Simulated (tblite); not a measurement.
Species: C7H9O (doublet state).
Geometry (GFN2-xTB, Å), atoms numbered from 1 in this order:
```xyz
17
C7H9O angstrom
C     -2.0576   -1.2008   -0.2624
C     -0.7769   -0.4516   -0.0987
C      0.4312   -1.0210   -0.3304
C      1.6338   -0.3053   -0.1731
O      2.8080   -0.9569   -0.4255
C      1.5975    1.0395    0.2328
C      0.4207    1.6649    0.4789
C     -0.8955    0.9773    0.3393
H     -1.8743   -2.2236   -0.5795
H     -2.6125   -1.2209    0.6771
H     -2.6942   -0.7143   -1.0034
H      0.5046   -2.0511   -0.6458
H      3.5455   -0.3534   -0.2778
H      2.5321    1.5760    0.3472
H      0.4023    2.6986    0.7892
H     -1.5294    1.5300   -0.3740
H     -1.4423    1.0248    1.2960
```

Level: GFN2-xTB in tblite, geometry and Hessian alike; calculated harmonic values, unscaled, isolated species. Errors from tens to a few hundred cm⁻¹ against measured bands are possible. One conformer, not necessarily the lowest. Open shells enter through the occupations alone, without spin polarisation, and single modes of such species can be off by tens of per cent.

Harmonic wavenumbers (cm⁻¹): 101.4, 112.0, 192.6, 281.7, 314.3, 394.9, 410.8, 411.5, 454.0, 510.2, 526.6, 699.8, 715.9, 848.9, 889.1, 898.4, 921.3, 952.1, 1001.2, 1021.1, 1034.5, 1131.9, 1145.6, 1158.6, 1180.1, 1253.5, 1294.6, 1344.6, 1396.3, 1408.0, 1428.4, 1446.4, 1476.5, 1482.7, 1542.5, 1625.3, 2785.6, 2848.6, 2970.2, 2991.0, 3038.8, 3049.6, 3084.0, 3090.7, 3524.9.

A = 3505, B = 1761, C = 1189 MHz; mass 109.065 u (most abundant isotopes); point group Cs, symmetry number 1; spin multiplicity 2.

Task: What is the zero-point energy?

Result: ½Σν̃ = 30195 cm⁻¹ = 361.22 kJ/mol.

Task: Give the ideal-gas entropy at 500 K and 1 bar in the rigid-rotor, harmonic-oscillator model (classical rotation).

Result: Translation 178.12, rotation 124.32, vibration 148.31, spin (R ln 2) 5.76: S = 456.5 J/(mol K).

Task: And Cp and H(500 K) − H(0)?

Result: Cp = 207.67 J/(mol K), of which vibrations give 174.41 (their classical limit is 45 R = 374.2); H(500 K) − H(0) = 58.60 kJ/mol without the zero-point energy, 41.97 from vibrations.

Task: What must be added to the electronic energy to get the Gibbs energy at 500 K and 1 bar?

Result: ZPE + [H(500 K) − H(0)] − T·S = 361.22 + 58.60 − 228.26 = 191.56 kJ/mol.

Task: How do the functions run with temperature in this model?

Result: 
```json
{"T (K)": "50", "S (J/(mol K))": "235.2", "Cp (J/(mol K))": "42.6", "H − H(0) (kJ/mol)": "1.80", "G − H(0) (kJ/mol)": "-9.96", "ln q(vib)": "0.10"}
{"T (K)": "100", "S (J/(mol K))": "269.8", "Cp (J/(mol K))": "59.5", "H − H(0) (kJ/mol)": "4.34", "G − H(0) (kJ/mol)": "-22.63", "ln q(vib)": "0.59"}
{"T (K)": "298.15", "S (J/(mol K))": "368.5", "Cp (J/(mol K))": "135.8", "H − H(0) (kJ/mol)": "23.59", "G − H(0) (kJ/mol)": "-86.27", "ln q(vib)": "3.80"}
{"T (K)": "373.15", "S (J/(mol K))": "402.1", "Cp (J/(mol K))": "164.8", "H − H(0) (kJ/mol)": "34.87", "G − H(0) (kJ/mol)": "-115.17", "ln q(vib)": "5.22"}
{"T (K)": "750", "S (J/(mol K))": "552.9", "Cp (J/(mol K))": "267.2", "H − H(0) (kJ/mol)": "118.54", "G − H(0) (kJ/mol)": "-296.15", "ln q(vib)": "12.80"}
{"T (K)": "1000", "S (J/(mol K))": "635.4", "Cp (J/(mol K))": "305.3", "H − H(0) (kJ/mol)": "190.43", "G − H(0) (kJ/mol)": "-444.96", "ln q(vib)": "17.67"}
```

q(vib) and H(0) count from the zero-point level.

Task: Which modes carry the vibrational entropy at 500 K?

Result: 101.4 cm⁻¹: 18.59; 112.0 cm⁻¹: 17.76; 192.6 cm⁻¹: 13.33; 281.7 cm⁻¹: 10.28; 314.3 cm⁻¹: 9.43; 394.9 cm⁻¹: 7.69 J/(mol K); the other 39 give 71.24 together.

Hindered rotation and anharmonicity are outside this model. Other conformers, if any are populated, would add a mixing term that is left out.

Cost: the GFN2-xTB harmonic vibrations run behind this (17 atoms in its input) took 0.41 s of wall time on one thread of Arm Neoverse V2. The host was shared with other jobs.
